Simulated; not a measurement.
Reactions of `ClC[SiH]1O[SiH2]1`.

Program: an electronic-structure code. Geometries: PBE0-D4/def2-TZVP. ΔE: electronic, gas phase. CCSD(T)/CBS is the MP2 limit (def2-TZVPP, def2-QZVPP) plus CCSD(T) − MP2 in def2-TZVPP, frozen cores. This one scheme is used for every species, atoms too. Functionals use def2-TZVPP. Open shells (•) are unrestricted, without spin–orbit coupling. Spin–orbit coupling would lower the free atoms: a little for C, Cl, O, Si. def2 core potentials past Kr. For I outer-core shells are correlated without core-valence functions, so the limit isn't a true one: a few kJ/mol of doubt a bond, and 10 to 20 or more in all where bonds break to atoms. Each species was taken in one conformer, which may not be the lowest.

```tsv
reaction	ωB97M-V (kJ/mol)	PBE-D4 (kJ/mol)	B2PLYP (kJ/mol)	CCSD(T)/CBS(def2) (kJ/mol)
`ClC[SiH]1O[SiH2]1` → `O=C[SiH]([SiH3])Cl`	31	22	24	32
`ClC[SiH]1O[SiH2]1` → C• + Cl• + 5 H• + O• + 2 Si•	3414	3447	3348	3410
`ClC[SiH]1O[SiH2]1` + SiH₄ → `[SiH3][SiH]1O[SiH2]1` + `CCl`	-3	-19	-8	-9
`ClC[SiH]1O[SiH2]1` → `[CH2]` (triplet) + `Cl[SiH]1O[SiH2]1`	304	314	291	302
`ClC[SiH]1O[SiH2]1` + HCl → `Cl[SiH]1O[SiH2]1` + `CCl`	-109	-105	-112	-107
`ClC[SiH]1O[SiH2]1` + `ClCI` → `Cl[SiH]1O[SiH2]1` + `ClCCI`	-157	-148	-158	-159
`ClC[SiH]1O[SiH2]1` → `Cl[SiH2][SiH]1CO1`	8	1	7	9
`ClC[SiH]1O[SiH2]1` + `[AlH2][SiH3]` → `[SiH3][SiH]1O[SiH2]1` + `[AlH2][CH2]Cl`	2	3	2	3
`ClC[SiH]1O[SiH2]1` → `Cl[SiH]1CO[SiH2]1`	-65	-62	-61	-61
```

Largest T1 diagnostic: 0.015, for `[SiH3][SiH]1O[SiH2]1`.

Wall times of runs on species here (2 to 10 atoms): PBE-D4/def2-TZVPP single point (14 runs), 0.25 to 3.9 s each; PBE0-D4/def2-TZVP vibrational analysis (9 runs), 1.5 s to 2.6 min each. They ran on 2 to 4 threads of various AMD EPYC and Arm Neoverse processors (where recorded). Some hosts were shared with other jobs. The program was a development build.
